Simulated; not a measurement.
Results of a calculation; reference values are marked as such.
All-electron atom: the gadolinium ion Gd3+ in [Kr] 4d10 4f7 5p6 5d2 (not the ground configuration). Level of theory: scalar-relativistic Kohn-Sham, exchange-only B88, spin-polarised, spherical densities, point nucleus; open shells are filled with parallel spins first (spin-orbit coupling, left out, can overturn this in heavy ions) (a radial shooting solver on a logarithmic mesh with Libxc functionals).

Unscreened Slater integrals over Kohn-Sham orbitals (cm^-1). They are taken over the spin-up orbitals. Empty in this configuration: 5s.

| integral | value |
|---|---|
| F0(5d,5d) | 97545 |
| F2(5d,5d) | 51624 |
| F4(5d,5d) | 34460 |
| F0(5d,4f) | 123030 |
| F2(5d,4f) | 33194 |
| F4(5d,4f) | 16609 |
| G1(5d,4f) | 15330 |
| G3(5d,4f) | 12782 |
| G5(5d,4f) | 9837.0 |
| F0(5d,5p) | 110650 |
| F2(5d,5p) | 54886 |
| G1(5d,5p) | 64998 |
| G3(5d,5p) | 40412 |
| F0(5d,4d) | 126310 |
| F2(5d,4d) | 26065 |
| F4(5d,4d) | 11073 |
| G0(5d,4d) | 5752.4 |
| G2(5d,4d) | 6908.1 |
| G4(5d,4d) | 5708.6 |
| F0(5d,5s) | 114810 |
| G2(5d,5s) | 42182 |
| F0(4f,4f) | 247810 |
| F2(4f,4f) | 117810 |
| F4(4f,4f) | 73902 |
| F6(4f,4f) | 53160 |
| F0(4f,5p) | 159080 |
| F2(4f,5p) | 55921 |
| G2(4f,5p) | 28526 |
| G4(4f,5p) | 22325 |
| F0(4f,4d) | 274620 |
| F2(4f,4d) | 131790 |
| F4(4f,4d) | 84134 |
| G1(4f,4d) | 155140 |
| G3(4f,4d) | 97456 |
| G5(4f,4d) | 68914 |
| F0(4f,5s) | 176550 |
| G3(4f,5s) | 33229 |
| F0(5p,5p) | 132970 |
| F2(5p,5p) | 71965 |
| F0(5p,4d) | 165840 |
| F2(5p,4d) | 47609 |
| G1(5p,4d) | 13349 |
| G3(5p,4d) | 13079 |
| F0(5p,5s) | 141320 |
| G1(5p,5s) | 95028 |
| F0(4d,4d) | 311010 |
| F2(4d,4d) | 158170 |
| F4(4d,4d) | 105850 |
| F0(4d,5s) | 185720 |
| G2(4d,5s) | 20004 |
| F0(5s,5s) | 152010 |

Derived for the open shells (J is the average intra-shell exchange parameter used in DFT+U). 4f: F4/F2 = 0.627, F6/F2 = 0.451, J = (286 F2 + 195 F4 + 250 F6)/6435 = 9541 cm^-1. 5d: Racah B = F2/49 - 5 F4/441 = 662.8 cm^-1, C = 35 F4/441 = 2735 cm^-1, C/B = 4.13, F4/F2 = 0.668, J = (F2 + F4)/14 = 6149 cm^-1.

Timing: the calculation behind this took 0.26 s on one thread (processor not recorded).
